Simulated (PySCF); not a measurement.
Molecule: `O=S(=O)([O-])c1ccco1`, [C4H3O4S]-.

Bonds (- single, = double, # triple, : aromatic): O1=S2, S2=O3, S2-O4, S2-C5, C5:C6, C6:C7, C7:C8, C8:O9, O9:C5. C6 carries H10; C7 carries H11; C8 carries H12. Formal charges: O4 -1.

Total charge -1.

Frames of a GFN2-xTB Langevin trajectory at 300 K; GIAO PBE0/pcSseg-1 shieldings in PySCF 2.14, gas phase, non-relativistic; equivalent atoms averaged within each frame.

Chemical shifts δ = σref − σ; 17O (336.08 ppm) vs H2O; CS2 for 33S (503.73 ppm); TMS for 13C (186.93 ppm), 1H (31.72 ppm), all at this level. The references are static minima.

How do the shifts (ppm) fluctuate along the trajectory?

Answers


```csv
time (fs),O9,O1/O3/O4,S2,C5,C8,C7,C6,H12,H10,H11
optimised geometry,304.2,236.2,306,176.4,139.5,114.0,108.7,6.98,6.37,6.12
250,313.0,233.0,295,180.6,141.0,107.6,104.9,7.37,7.06,5.43
425,304.1,244.9,312,189.2,134.1,114.9,123.3,6.38,6.54,6.79
625,313.9,231.7,291,184.6,140.7,118.6,112.6,7.07,6.69,5.83
800,286.6,228.0,292,184.8,135.8,115.1,119.3,6.97,6.75,5.95
1000,326.6,235.9,302,184.0,143.8,113.2,112.9,7.47,6.43,5.87
mean of frames,308.9,234.7,298,184.6,139.1,113.9,114.6,7.05,6.69,5.97
standard deviation,14.8,6.4,9,3.1,4.0,4.0,7.1,0.43,0.24,0.50
```

5 frames give an uncertainty of the mean of about the standard deviation over 2.2 at best, since frames this close in time may not be independent; classical motion lacks zero-point vibration, and the reference would need the same averaging.

Time and hardware: 6 timed runs behind this (PBE0/pcSseg-1 NMR shielding; inputs of 12 atoms) needed 25 to 28 s of wall time each (median 27 s), on one thread of Intel Xeon Platinum 8259CL (where recorded). Some hosts were shared with other jobs.
